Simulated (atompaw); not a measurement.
**PBE PAW (atompaw) dataset for Pr, scalar-relativistic all-electron reference.**

Pr, PAW, made with atompaw 4.2.0.5 (PBE, scalar-relativistic). Core [Kr] 4d10, reference 4f3 5s2 5p6 5d0 6s2 6p0. Waves: 5s (bound): rc 1.80 bohr; 6s (bound): rc 3.00 bohr; 5p (bound): rc 2.80 bohr; 6p (bound, empty): rc 3.00 bohr; 5d (bound, empty): rc 3.00 bohr; 5d channel at 1.15 Ry: rc 3.00 bohr; 4f (bound): rc 1.05 bohr; 4f channel at 2.85 Ry: rc 1.05 bohr. Local part: bessel scheme, radius 2.60 bohr. Core correction: smooth core density matched at 2.46 bohr. Augmentation charge: gaussian compensation charge, radius 2.90 bohr; PAW radius 3.00 bohr; waves and projectors: custom rrkj gramschmidtortho.

Problem. Does the generator finish with these settings?

Solution. Yes, a potential is produced.

Problem. Estimate the cutoffs (Ry, on a coarse ladder) from which the occupation-weighted sum of valence levels, in a spherical-Bessel basis at the reference potential, stays within 10 and 1 mRy of its value at 400 Ry.

Solution. 120 Ry and 200 Ry.

Problem. What does a ghost test show?

Solution. No extra level below or beside the all-electron valence levels (s, p, d, f tested).

Problem. Is the overlap operator S = 1 + Σ q|β⟩⟨β| positive definite (Bessel basis up to 400 Ry)?

Solution. Yes: its lowest eigenvalue is 0.07 (s channel).

Problem. Which valence shell sets the plane-wave cutoff?

Solution. 4f: its level needs 180 Ry to come within 1 mRy, against 15 Ry for 5s.

The atompaw run behind this took 69 s (wall time) on one thread (processor not recorded).
